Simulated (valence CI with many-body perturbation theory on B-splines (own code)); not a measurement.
Fr³⁶⁺: calculated level list

Method: valence CI with perturbative core correlation (CI+MBPT): five valence electrons over a frozen Dirac-Fock core [Kr] 4d10, radial functions for each j: 7 s, 7 p, 7 d, 7 f, 4 g, 2 h, with the one-electron correlation potential Σ1, the two-electron term Σ2, the three-electron term Σ3, Breit, model QED; selected CI, second order for the rest, scaled by the run's own slope (own B-spline code, finite nucleus).

The last digits are not significant, and no measured levels were compared; by estimate large intervals hold to a few tenths of a per cent, small ones and those within an open d or f shell to about a per cent. Among the levels kept, up to 960 cm⁻¹ of a level comes from second order outside the variational space, and about a tenth of that is noise between levels of different J, which matters for small intervals. Only levels of the ground parity were solved; by the run's estimate the other parity begins above the list, which can be wrong where configurations are misplaced.

Levels 91 to 135 of 194, with energies above the lowest level, (4f5/2^5) J=5/2. "Leading %" is the weight of the configuration and term that name the level; weights of strongly mixed levels are sums over their largest components and can fall short. In the jj column 3d3/2^4 stands for four electrons in 3d with j = 3/2.

```
No.  Configuration  Term     J  E (eV)  Leading %  Second component              Leading jj
 91            4f⁵   ²F°   7/2  35.868         42      24 % 4f⁵ ⁴F°  4f5/2^2 4f7/2^3 (79 %)
 92            4f⁵   ⁴K°  13/2  36.285         31      23 % 4f⁵ ⁴H°  4f5/2^2 4f7/2^3 (73 %)
 93            4f⁵   ²I°  11/2  36.451         36      25 % 4f⁵ ²H°  4f5/2^2 4f7/2^3 (60 %)
 94            4f⁵   ²H°  11/2  36.940         38      22 % 4f⁵ ²I°  4f5/2^2 4f7/2^3 (62 %)
 95            4f⁵   ⁴H°   9/2  37.063         46      17 % 4f⁵ ⁴G°  4f5/2^3 4f7/2^2 (69 %)
 96            4f⁵   ²L°  17/2  37.147         91                    4f5/2^2 4f7/2^3 (82 %)
 97            4f⁵   ⁴K°  15/2  37.172         28      22 % 4f⁵ ⁴I°    4f5/2 4f7/2^4 (46 %)
 98            4f⁵   ⁴F°   5/2  37.318         24      23 % 4f⁵ ²D°  4f5/2^2 4f7/2^3 (57 %)
 99            4f⁵   ²F°   5/2  37.706         37      30 % 4f⁵ ²D°  4f5/2^2 4f7/2^3 (71 %)
100            4f⁵   ⁴D°   1/2  37.761         64      21 % 4f⁵ ⁴P°  4f5/2^2 4f7/2^3 (50 %)
101            4f⁵   ⁴I°   9/2  37.790         30      27 % 4f⁵ ²H°  4f5/2^2 4f7/2^3 (42 %)
102            4f⁵   ⁴I°  13/2  38.208         27      22 % 4f⁵ ²I°    4f5/2 4f7/2^4 (58 %)
103            4f⁵   ²I°  13/2  38.361         39      19 % 4f⁵ ²K°  4f5/2^2 4f7/2^3 (61 %)
104            4f⁵   ⁴D°   3/2  38.566         24      24 % 4f⁵ ⁴F°  4f5/2^2 4f7/2^3 (55 %)
105            4f⁵   ⁴D°   7/2  38.733         30      19 % 4f⁵ ⁴F°  4f5/2^2 4f7/2^3 (53 %)
106            4f⁵   ²I°  11/2  38.779         39      21 % 4f⁵ ⁴G°  4f5/2^2 4f7/2^3 (55 %)
107            4f⁵   ²H°   9/2  38.926         49      25 % 4f⁵ ⁴H°  4f5/2^2 4f7/2^3 (78 %)
108            4f⁵   ⁴D°   5/2  39.055         27      21 % 4f⁵ ⁴F°  4f5/2^3 4f7/2^2 (50 %)
109            4f⁵   ⁴P°   1/2  39.708         40      30 % 4f⁵ ⁴D°    4f5/2 4f7/2^4 (53 %)
110            4f⁵   ⁴K°  17/2  39.771         34      30 % 4f⁵ ²L°    4f5/2 4f7/2^4 (80 %)
111            4f⁵   ⁴G°  11/2  39.942         22      19 % 4f⁵ ²I°  4f5/2^2 4f7/2^3 (46 %)
112            4f⁵   ²G°   7/2  40.038         22      19 % 4f⁵ ⁴H°  4f5/2^2 4f7/2^3 (42 %)
113            4f⁵   ⁴F°   7/2  40.051         22      21 % 4f⁵ ⁴G°  4f5/2^2 4f7/2^3 (58 %)
114            4f⁵   ²K°  15/2  40.226         72      14 % 4f⁵ ²L°  4f5/2^2 4f7/2^3 (72 %)
115            4f⁵   ²H°   9/2  40.715         29      23 % 4f⁵ ²G°  4f5/2^3 4f7/2^2 (51 %)
116            4f⁵   ⁴H°  13/2  40.779         33      29 % 4f⁵ ²K°  4f5/2^2 4f7/2^3 (77 %)
117            4f⁵   ⁴H°   7/2  40.977         25      22 % 4f⁵ ⁴F°    4f5/2 4f7/2^4 (65 %)
118            4f⁵   ²G°   9/2  41.118         23      23 % 4f⁵ ²H°    4f5/2 4f7/2^4 (43 %)
119            4f⁵   ²M°  19/2  41.245         52      28 % 4f⁵ ⁴L°    4f5/2 4f7/2^4 (95 %)
120            4f⁵   ²D°   3/2  41.456         39      18 % 4f⁵ ⁴D°  4f5/2^2 4f7/2^3 (65 %)
121            4f⁵   ⁴F°   5/2  41.560         30      22 % 4f⁵ ²D°    4f5/2 4f7/2^4 (65 %)
122            4f⁵   ²N°  21/2  41.623         55      26 % 4f⁵ ²O°    4f5/2 4f7/2^4 (93 %)
123            4f⁵   ²M°  17/2  41.691         51      40 % 4f⁵ ⁴K°  4f5/2^2 4f7/2^3 (76 %)
124            4f⁵   ²F°   7/2  42.196         44      14 % 4f⁵ ⁴G°  4f5/2^2 4f7/2^3 (50 %)
125            4f⁵   ²H°  11/2  42.612         32      24 % 4f⁵ ⁴H°    4f5/2 4f7/2^4 (47 %)
126            4f⁵   ²G°   9/2  42.675         38      30 % 4f⁵ ⁴G°  4f5/2^2 4f7/2^3 (58 %)
127            4f⁵   ²P°   1/2  42.708         64      25 % 4f⁵ ⁴D°  4f5/2^2 4f7/2^3 (62 %)
128            4f⁵   ²I°  13/2  42.856         45      39 % 4f⁵ ²K°  4f5/2^2 4f7/2^3 (71 %)
129            4f⁵   ²M°  19/2  43.129         98                    4f5/2^2 4f7/2^3 (95 %)
130            4f⁵   ²F°   5/2  43.381         41      21 % 4f⁵ ⁴D°    4f5/2 4f7/2^4 (43 %)
131            4f⁵   ²K°  15/2  43.671         71      14 % 4f⁵ ⁴K°  4f5/2^2 4f7/2^3 (66 %)
132            4f⁵   ²H°  11/2  43.698         42      17 % 4f⁵ ²I°  4f5/2^2 4f7/2^3 (68 %)
133            4f⁵   ⁴F°   9/2  43.848         48      22 % 4f⁵ ⁴H°  4f5/2^2 4f7/2^3 (78 %)
134            4f⁵   ⁴F°   3/2  43.896         44      44 % 4f⁵ ⁴D°  4f5/2^2 4f7/2^3 (88 %)
135            4f⁵   ²I°  13/2  44.112         49      22 % 4f⁵ ⁴H°    4f5/2 4f7/2^4 (80 %)
```

Where two levels of one J and parity lie close, their mixing, g and order are uncertain.

Run time: the run behind this took 6.7 min on one thread of Intel Xeon at 2.3 GHz. The host was shared, so the time is rough.
